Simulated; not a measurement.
H2B2Cl, SMILES `B[B-]Cl` (lower singlet) (charge -1, multiplicity 1). This singlet lies 0.53 eV below the relaxed triplet at the level frozen-core CCSD(T)/aug-cc-pVTZ.

Cartesian coordinates (Å):
SMILES: B[B-]Cl
```xyz
5

B     -0.7094     0.0231     0.0060
B      0.8070    -0.0266    -0.0072
Cl     2.5669    -0.0838    -0.0237
H     -1.3669    -0.9920    -0.0332
H     -1.2976     1.0793     0.0581
```
Charge -1, spin multiplicity 1.

Give the natural occupations of the active orbitals, the CASSCF energy and the corrected energy for frozen-core SC-NEVPT2@CASSCF(2e,2o)/aug-cc-pVTZ // B3LYP-D3(BJ)/def2-TZVPD.


The natural occupations is 1.95, 0.05 and the CASSCF energy is -510.0408 Ha. The corrected energy comes out as -510.4415 Ha.
